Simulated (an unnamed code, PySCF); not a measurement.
System: H2F2 (charge 0, singlet). 
Structure (B3LYP-D3(BJ)/def2-TZVP (unnamed code) minimum search):
```
F
H 1 0.9278
H 1 1.8048 2 113.32
F 3 0.9318 1 165.24 2 0.00
```

Dipole moments at this geometry, in debye (magnitudes).

```csv
level,program,dipole (D)
HF/def2-TZVPD,PySCF,3.38
revPBE/def2-TZVPD,unnamed code,3.17
BP86/def2-TZVPD,PySCF,3.20
M06-L/def2-TZVPD,PySCF,3.21
B97M-V/def2-TZVPD,unnamed code,3.20
PW6B95/def2-TZVPD,PySCF,3.25
M06-2X/def2-TZVPD,PySCF,3.28
MN15/def2-TZVPD,PySCF,3.29
wB97M-V/def2-TZVPD,unnamed code,3.24
CCSD(T)/aug-cc-pVDZ,unnamed code,3.21
```
